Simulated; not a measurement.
Two members of one family (GaCl3 adduct), computed with an electronic-structure code in the gas phase. The two geometries come from different levels. Binding counts from free atoms in the multiplicity of their measured ground term, without zero-point energy. A dash marks a value that wasn't run or was left out as unsound. The structures are stationary points that may keep the symmetry of their start. Remarks come from the PBE and PBE0 runs and from stability tests at other levels; not every state was tested. HOMO above LUMO (over both spins in singlets and doublets, within one spin in higher multiplets; at PBE or PBE0), or a gap under 0.15 eV within one spin, warns that the state may not be the lowest or that an electron is smeared out.

First: Ga(PH3)Cl3 (singlet, charge 0, r2SCAN-D4/def2-SVP geometry).

```xyz
8

Ga    0.8030   -0.6129    0.8939
P    -0.6777    0.5221   -0.7522
H    -1.9693    0.9054   -0.3154
H    -1.0059   -0.1976   -1.9267
H    -0.2237    1.7412   -1.3153
Cl   -0.4601   -2.2835    1.4255
Cl    1.0289    0.9566    2.3612
Cl    2.5048   -1.0313   -0.3711
```

| level | HOMO (eV) | LUMO (eV) | gap (eV) | vertical triplet (eV) | binding per atom (eV) |
| --- | --- | --- | --- | --- | --- |
| PBE-D4/def2-TZVP | -7.25 | -1.91 | 5.33 | 5.43 | 2.84 |
| r2SCAN-D4/def2-TZVP | -7.62 | -1.59 | 6.03 | 5.85 | 2.86 |
| PBE0-D4/def2-SVP | -8.43 | -0.62 | 7.81 | – | 2.83 |
| PBE0-D4/def2-TZVP | -8.66 | -0.95 | 7.72 | 6.15 | 2.83 |
| HSE06-D4/def2-TZVP | -8.26 | -1.31 | 6.95 | – | 2.83 |

Remarks: gap within one spin near zero at PBE or PBE0 (triplet).

Second: Ga(NH2tBu)Cl3 (singlet, charge 0, PBE-D4/def2-SVP geometry).

```xyz
20

Ga    1.519    1.815   -1.136
N     0.695    0.659    0.398
C    -0.354   -0.423    0.271
C    -0.616   -0.988    1.675
C    -1.627    0.207   -0.304
C     0.192   -1.515   -0.657
H     1.538    0.265    0.848
H     0.366    1.379    1.063
H     0.304   -1.430    2.113
H    -1.383   -1.787    1.632
H    -0.989   -0.202    2.365
H    -2.006    1.020    0.349
H    -1.452    0.636   -1.308
H    -2.420   -0.562   -0.380
H     0.397   -1.122   -1.672
H     1.138   -1.942   -0.266
H    -0.545   -2.337   -0.737
Cl    2.795    2.961    0.227
Cl   -0.122    2.935   -2.033
Cl    2.571    0.430   -2.449
```

Problem. Estimate how these quantities change from the first to the second (second minus first).

Solution. 
```tsv
level	Δ HOMO (eV)	Δ LUMO (eV)	Δ gap (eV)	Δ vertical triplet (eV)	Δ binding per atom (eV)
PBE-D4/def2-TZVP	0.22	0.39	0.18	0.17	1.06
r2SCAN-D4/def2-TZVP	0.21	0.41	0.20	0.21	0.99
PBE0-D4/def2-SVP	0.18	0.39	0.20	–	1.07
PBE0-D4/def2-TZVP	0.21	0.38	0.17	0.23	1.03
HSE06-D4/def2-TZVP	0.21	0.38	0.17	–	1.03
```

Remarks: gap within one spin near zero at PBE or PBE0 (triplet).

Time and hardware: 25 timed runs behind this (inputs of 8 to 20 atoms) took 2.5 to 49 s of wall time each (median 7.5 s), on 2 threads of AMD EPYC 7R13, plus one NVIDIA H100 GPU for 14 of the runs. Of these: PBE0-D4/def2-SVP single point (2 runs, 8 to 20 atoms), 2.8 to 2.9 s each on 2 threads, plus one NVIDIA H100 GPU for one of the runs; PBE0-D4/def2-TZVP single point (7 runs, 8 to 20 atoms), 3.3 to 49 s each on 2 threads, plus one NVIDIA H100 GPU for 4 of the runs; r2SCAN-D4/def2-TZVP single point (4 runs, 8 to 20 atoms), 2.8 to 44 s each on 2 threads, plus one NVIDIA H100 GPU for 2 of the runs; PBE-D4/def2-SVP relaxation (20 atoms), 12 s on one NVIDIA H100 GPU, with 2 threads. Each time covers all that its run computed. The hosts and some GPUs were shared, so the times are rough. The program was a development build.
